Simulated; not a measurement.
A set of 12 reactions (substitution), with CCSD(T)/CBS values in kJ/mol:

```
                                                                   reaction     ΔE
                          `O=CCC(F)(F)F` + `OBCl` → `FC(F)(F)COBCl` + `C=O`   83.8
                               `CC(Br)(Br)Br` + HCl → `ClC(Br)(Br)Br` + CH₄   69.3
          `C[CH2][Mg][CH3]` + `NC(O)(O)F` → `COC(N)(O)F` + `[CH3][Mg][CH3]`   22.4
                                    `CCCCCCCC` + `CCS` → `CCCSCC` + `CCCCC`    0.7
                                          `FCCCOCF` + H₂S → `FCOCS` + `CCF`   20.3
                                          `N=CN=CF` + NH₃ → `N=CN=CN` + H–F  -56.8
                                 `CCCCC(C)(C)C` + HI → `CC(C)(C)I` + `CCCC`  -12.0
                    `CCCCC(C)(C)C` + `O[SiH3]` → `CCCO[SiH3]` + `CC(C)(C)C`   39.2
`C[SiH](N)BF` + `[NH2][SnH]([F])[Cl]` → `C[NH][SnH]([F])[Cl]` + `N[SiH2]BF`   84.9
`CC(C)NC(C)(C)C` + `O[SiH2][S][GeH3]` → `CO[SiH2][S][GeH3]` + `CCNC(C)(C)C`   64.1
                        `CCCCCC(C)(C)C` + `CCCS` → `CCCSCC` + `CCCC(C)(C)C`   -1.4
  `FC[S][SnH2][Cl]` + `[OH][AlH][OH]` → `[OH][AlH][O]CF` + `[SH][SnH2][Cl]`    0.4
```

Gas-phase electronic energies from the program, PBE0-D4/def2-TZVP geometries. CCSD(T)/CBS is the MP2 limit (def2-TZVPP, def2-QZVPP) plus CCSD(T) − MP2 in def2-TZVPP, frozen cores. This one scheme is used for every species. Functionals use def2-TZVPP. B3LYP here is the variant with VWN-RPA as its local correlation; programs differ in this. def2 core potentials past Kr. For Br, Ge, I, Mg, Sn outer-core shells are correlated without core-valence functions, which leaves a few kJ/mol of doubt a bond. Scalar relativity is left out up to krypton. Each species was taken in one conformer, which may not be the lowest.

Q: Give the mean, mean absolute and largest difference (level minus CCSD(T)/CBS, kJ/mol) for: PBE-D4, B3LYP-D4, ωB97X-V, ωB97M-V, B2PLYP, PBE, r2SCAN, PBE0, B3LYP, HF/def2-TZVPP, CCSD(T)/def2-TZVPP, MP2/def2-QZVPP, HF/CBS(def2), MP2/CBS(def2). (Estimate.)

A: The calculation gave: 
```json
{"level": "PBE-D4", "mean": "-3.8", "mean absolute": "4.2", "largest": "-13.9"}
{"level": "B3LYP-D4", "mean": "-4.9", "mean absolute": "5.0", "largest": "-11.9"}
{"level": "ωB97X-V", "mean": "-1.7", "mean absolute": "4.4", "largest": "9.8"}
{"level": "ωB97M-V", "mean": "-0.3", "mean absolute": "3.3", "largest": "9.0"}
{"level": "B2PLYP", "mean": "-3.8", "mean absolute": "4.1", "largest": "-11.0"}
{"level": "PBE", "mean": "-4.9", "mean absolute": "5.7", "largest": "-14.5"}
{"level": "r2SCAN", "mean": "-3.1", "mean absolute": "4.4", "largest": "-10.0"}
{"level": "PBE0", "mean": "-2.9", "mean absolute": "4.1", "largest": "-9.2"}
{"level": "B3LYP", "mean": "-6.3", "mean absolute": "7.0", "largest": "-18.4"}
{"level": "HF/def2-TZVPP", "mean": "-5.6", "mean absolute": "10.2", "largest": "-27.4"}
{"level": "CCSD(T)/def2-TZVPP", "mean": "0.8", "mean absolute": "3.6", "largest": "-7.3"}
{"level": "MP2/def2-QZVPP", "mean": "0.3", "mean absolute": "3.9", "largest": "-9.9"}
{"level": "HF/CBS(def2)", "mean": "-5.9", "mean absolute": "10.3", "largest": "-27.1"}
{"level": "MP2/CBS(def2)", "mean": "0.1", "mean absolute": "5.4", "largest": "-12.1"}
```

The largest T1 diagnostic in the set is 0.015, for `C=O` (customary mark 0.02).

CCSD(T)/CBS is a level of theory with its own doubt, and the functionals carry their triple-zeta basis error, so these figures describe this set and don't rank the functionals.

Wall times of runs on species here (2 to 29 atoms): PBE-D4/def2-TZVPP single point (46 runs), 0.2 to 15 s each on 2 to 6 threads, plus one NVIDIA H100 GPU for 13 of the runs; B3LYP-D4/def2-TZVPP single point (46 runs), 0.25 to 22 s each on 2 to 6 threads, plus one NVIDIA H100 GPU for 13 of the runs; wB97X-V/def2-TZVPP single point (46 runs), 0.4 to 26 s each on 2 to 6 threads, plus one NVIDIA H100 GPU for 13 of the runs; wB97M-V/def2-TZVPP single point (46 runs), 0.55 to 46 s each on 2 to 6 threads, plus one NVIDIA H100 GPU for 13 of the runs; PBE0-D4/def2-TZVP relaxation (46 runs), 0.6 to 91 s each on 2 to 6 threads, plus one NVIDIA H100 GPU for 15 of the runs; PBE0-D4/def2-TZVP vibrational analysis (28 runs), 1.2 s to 3.1 min each on 2 to 4 threads, plus one NVIDIA H100 GPU for 3 of the runs. They ran on various AMD EPYC, Arm Neoverse and Intel Xeon processors (where recorded). Some hosts and some GPUs were shared with other jobs. The program was a development build.
